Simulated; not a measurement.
All-electron atom: Pa XLV in [Kr] 4d10 4f1. Method: non-relativistic Kohn-Sham, TPSS, spin-polarised, spherical densities, point nucleus; open shells are filled with parallel spins first (spin-orbit coupling, left out, can overturn this in heavy ions); meta-GGA in the generalised Kohn-Sham scheme; relativity is left out, which matters for an element this heavy; computed with a radial shooting solver on a logarithmic mesh with Libxc functionals. Some entries of the table are withheld. Estimate them.

orbital  occ.  eigenvalue (hartree)  r(max) (bohr)
1s down     1             -3681.254        0.01103
1s up       1             -3681.254        0.01103
2s up       1             -695.4404        0.05971
2s down     1             -695.4377        0.05971
2p up       3             -674.6522        0.04623
2p down     3             -674.6505        0.04623
3s up       1             -226.3160         0.1608
3s down     1             -226.2343         0.1608
3p up       3             -216.4442         0.1508
3p down     3             -216.3698         0.1507
3d up       5             -198.1809         0.1177
3d down     5             -198.1261         0.1177
4s up       1             -100.6930         0.3376
4s down     1             -100.6180         0.3376
4p up       3             -96.13317            (1)
4p down     3             -96.05468            (2)
4d up       5             -87.89167         0.3165
4d down     5             -87.80347         0.3166
4f up       1             -77.41291         0.2587
4f down     0             -77.30003         0.2588

Answer. 
(1) 4p up r(max) (bohr): 0.3327
(2) 4p down r(max) (bohr): 0.3328

Time and hardware: the calculation behind this needed 0.21 s of wall time on one thread (processor not recorded).
